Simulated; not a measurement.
Computed with an electronic-structure code on PBE0-D4/def2-TZVP structures; ΔE is electronic, products minus reactants. CCSD(T)/CBS is the MP2 limit (def2-TZVPP, def2-QZVPP) plus CCSD(T) − MP2 in def2-TZVPP, frozen cores. This one scheme is used for every species. DFT in def2-TZVPP. B3LYP here is the variant with VWN-RPA as its local correlation; programs differ in this. Elements past krypton have def2 core potentials. For Mo outer-core shells are correlated without core-valence functions, which leaves a few kJ/mol of doubt a bond. Each species was taken in one conformer, which may not be the lowest.

`[CH3][Mo]([NH2])(=[S])=[S]` + H₂O → `[CH3][Mo]([OH])(=[S])=[S]` + NH₃  (formal hydrolysis of a Mo–N bond)

`[CH3][Mo]([NH2])(=[S])=[S]`:

```xyz
10

C    -0.950   -1.159   -0.379
Mo    0.011    0.396    0.651
N     1.373    1.052   -0.506
S    -1.484    1.822    1.027
S     0.785   -0.485    2.393
H    -0.219   -1.938   -0.607
H    -1.376   -0.762   -1.303
H    -1.747   -1.577    0.239
H     2.343    0.777   -0.434
H     1.264    1.874   -1.083
```

H₂O:

Cartesian coordinates in Å:
```
O -0.056 0.055 0.381
H -0.242 0.671 -0.330
H 0.298 -0.726 -0.051
```

`[CH3][Mo]([OH])(=[S])=[S]`:

```xyz
9

C     1.348   -0.006    0.056
Mo   -0.707   -0.305   -0.179
O    -1.597    0.787    1.029
S    -1.078    0.140   -2.193
S    -0.985   -2.349    0.200
H     1.600   -0.242    1.094
H     1.920   -0.649   -0.613
H     1.571    1.042   -0.163
H    -2.072    1.582    0.770
```

NH₃:

Cartesian coordinates in Å:
```
N -0.041 -0.233 -0.154
H -0.875 0.035 0.354
H 0.695 -0.360 0.530
H 0.222 0.557 -0.730
```

(1) Is it downhill or uphill in electronic energy at CCSD(T)/CBS, and by how much? (An estimate is asked.)

(2) What do these levels give: LDA (SPW92), PBE-D4, PBE0-D4, B3LYP-D4, BHLYP-D4, CAM-B3LYP-D4, PBE, CAM-B3LYP, LC-ωPBE, CCSD/def2-SVP, HF/def2-TZVPP, CCSD(T)/def2-TZVPP? (An estimate is asked.)

Largest T1 diagnostic among the species: 0.025, so the coupled-cluster value is less sure than usual.

Answers

(1) The program gave: Downhill: ΔE = -11.7 kJ/mol.

(2) The calculation gave: LDA (SPW92) -17.2, PBE-D4 -19.3, PBE0-D4 -15.7, B3LYP-D4 -18.4, BHLYP-D4 -16.7, CAM-B3LYP-D4 -20.2, PBE -22.0, CAM-B3LYP -22.7, LC-ωPBE -21.7, CCSD/def2-SVP -13.2, HF/def2-TZVPP -21.3, CCSD(T)/def2-TZVPP -13.4 kJ/mol.

The D4 term adds +4.3 kJ/mol with B3LYP and +2.4 kJ/mol with PBE0; it sums over pairs of atoms, weighted by their polarisabilities, and B3LYP, whose exchange is more repulsive, gets the larger term. From r2SCAN to r2SCAN0 (25 % exact exchange), in def2-TZVPP and without D4, ΔE moves by +4.3 kJ/mol. In def2-TZVPP, CCSD(T) changes the Hartree–Fock value by +7.9 kJ/mol (the triples alone add +0.4 kJ/mol) and MP2 changes it by +12.5 kJ/mol.

Wall-clock times of runs on species here (3 to 10 atoms): PBE-D4/def2-TZVPP single point (4 runs), 0.25 to 3.8 s each on 2 to 4 threads; PBE0-D4/def2-TZVPP single point (4 runs), 0.2 to 4.9 s each on 2 to 4 threads; BHLYP-D4/def2-TZVPP single point (4 runs), 0.25 to 5.5 s each on 2 to 4 threads; CCSD(T)/def2-SVP single point (4 runs), 0.15 to 16 s each on 2 to 4 threads; MP2/def2-QZVPP single point (2 runs), 35 to 36 s each on 4 threads; CCSD(T)/def2-TZVPP single point (4 runs), 0.3 s to 6.8 min each on 2 to 4 threads. They ran on AMD EPYC 7R13 or Arm Neoverse V1 (where recorded). Some hosts were shared with other jobs. The program was a development build.
